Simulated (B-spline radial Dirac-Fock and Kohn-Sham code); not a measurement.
# N5 edges in EELS at 200 kV and 100 mrad, Sb to At

Calculated with a B-spline atomic structure program, using the first Born approximation with generalised oscillator strengths from a Dirac-Hartree-Slater potential (longitudinal and transverse terms; continuum final states only, so no white lines or fine structure). Partial cross sections in barn for windows above the edge. Edges are tabulated values, any marked * orbital energies of the model.

| Z | element | edge (eV) | Δ = 50 eV | Δ = 100 eV | Δ = 200 eV |
| --- | --- | --- | --- | --- | --- |
| 51 | Sb | 39.73* | 450000 | 485000 | 504000 |
| 52 | Te | 48.38* | 395000 | 421000 | 439000 |
| 71 | Lu | 196.3 | 4640 | 7140 | 11600 |
| 73 | Ta | 226.4 | 2830 | 4770 | 8660 |
| 74 | W | 243.5 | 2330 | 4080 | 7730 |
| 76 | Os | 278.5 | 1700 | 3170 | 6390 |
| 77 | Ir | 296.3 | 1490 | 2860 | 5890 |
| 78 | Pt | 314.6 | 1340 | 2620 | 5460 |
| 81 | Tl | 385.0 | 981 | 2070 | 4480 |
| 82 | Pb | 412.2 | 925 | 1970 | 4260 |
| 85 | At | 507.0 | 895 | 1810 | 3770 |
